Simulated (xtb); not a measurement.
xtb input (GFN1-xTB):

```bash
xtb mol.xyz --gfn 1 --sp --chrg 0 --uhf 1
```
mol.xyz:
```
2

Sn    -0.00000000    -0.00000000    -0.60735660
Cl     0.00000000     0.00000000     1.78634293
```

End of the output:

```
         :::::::::::::::::::::::::::::::::::::::::::::::::::::
         ::                     SUMMARY                     ::
         :::::::::::::::::::::::::::::::::::::::::::::::::::::
         :: total energy              -6.714896731417 Eh    ::
         :: gradient norm              0.002983816771 Eh/a0 ::
         :: HOMO-LUMO gap              0.000000000000 eV    ::
         ::.................................................::
         :: SCC energy                -6.716637324186 Eh    ::
         :: -> electrostatic           0.005779175492 Eh    ::
         :: repulsion energy           0.002188504720 Eh    ::
         :: dispersion energy         -0.000447911951 Eh    ::
         :: halogen bond corr.         0.000000000000 Eh    ::
         :: add. restraining           0.000000000000 Eh    ::
         :: total charge               0.000000000000 e     ::
         :::::::::::::::::::::::::::::::::::::::::::::::::::::

           -------------------------------------------------
          |                Property Printout                |
           -------------------------------------------------

    * Orbital Energies and Occupations

         #    Occupation            Energy/Eh            Energy/eV
      -------------------------------------------------------------
         1        2.0000           -0.9412618             -25.6130
         2        2.0000           -0.8661568             -23.5693
         3        2.0000           -0.4663430             -12.6898
         4        2.0000           -0.4623996             -12.5825
         5        2.0000           -0.4623996             -12.5825
         6        0.5000           -0.2978293              -8.1043 (HOMO)
         7        0.5000           -0.2978293              -8.1043 (LUMO)
         8                         -0.2188367              -5.9548
         9                         -0.1062300              -2.8907
        10                         -0.1062300              -2.8907
        11                         -0.0657313              -1.7886
        12                         -0.0657313              -1.7886
        13                         -0.0097016              -0.2640
        14                         -0.0097016              -0.2640
        15                          0.0005768               0.0157
        16                          0.0217149               0.5909
        17                          0.0217149               0.5909
        18                          0.3081400               8.3849
      -------------------------------------------------------------
                  HL-Gap            0.0000000 Eh            0.0000 eV
             Fermi-level           -0.3389719 Eh           -9.2239 eV
Note: The following floating-point exceptions are signalling: IEEE_DENORMAL
normal termination of xtb

  Mulliken/CM5 charges         n(s)   n(p)   n(d)
     1Sn    0.26803  0.27321   1.996  1.577  0.159
     2Cl   -0.26803 -0.27321   1.940  5.327  0.001

Wiberg/Mayer (AO) data.
largest (>0.10) Wiberg bond orders for each atom

 ---------------------------------------------------------------------------
     #   Z sym  total        # sym  WBO       # sym  WBO       # sym  WBO
 ---------------------------------------------------------------------------
     1  50 Sn   1.184 --     2 Cl   1.184
     2  17 Cl   1.184 --     1 Sn   1.184
 ---------------------------------------------------------------------------

Topologies differ in total number of bonds
Writing topology from bond orders to xtbtopo.mol

 dipole moment from electron density (au)
     X       Y       Z
  -0.0000  -0.0000  -1.8926  total (Debye):    4.810

           -------------------------------------------------
          | TOTAL ENERGY               -6.714896731417 Eh   |
          | GRADIENT NORM               0.002983816771 Eh/α |
          | HOMO-LUMO GAP               0.000000000000 eV   |
           -------------------------------------------------

------------------------------------------------------------------------
------------------------------------------------------------------------
 total:
 SCF:
```
